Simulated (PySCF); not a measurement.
The PySCF input:
```python
from pyscf import gto, scf, dft, solvent

mol = gto.M(
    atom='''
Ge   -0.00000000   -0.00000000   -1.55418181
Te    0.00000000    0.00000000    0.95641957
''',
    basis='def2-svp',
    ecp={'Te': 'def2-svp'},
    charge=1,
    spin=1,
    verbose=4,
)

mf = dft.UKS(mol)
mf.xc = 'b3lyp'
mf = mf.PCM()
mf.with_solvent.method = 'IEF-PCM'
mf.with_solvent.eps = 35.688
mf.kernel()
```

Task: What does this run give for the total energy, <S^2>?

Result: 
| Quantity | Result |
|---|---|
| total energy | -2344.6906 Eh |
| <S^2> | 0.755 |

These values belong to the state on which the SCF converged, which isn't shown to be the lowest.
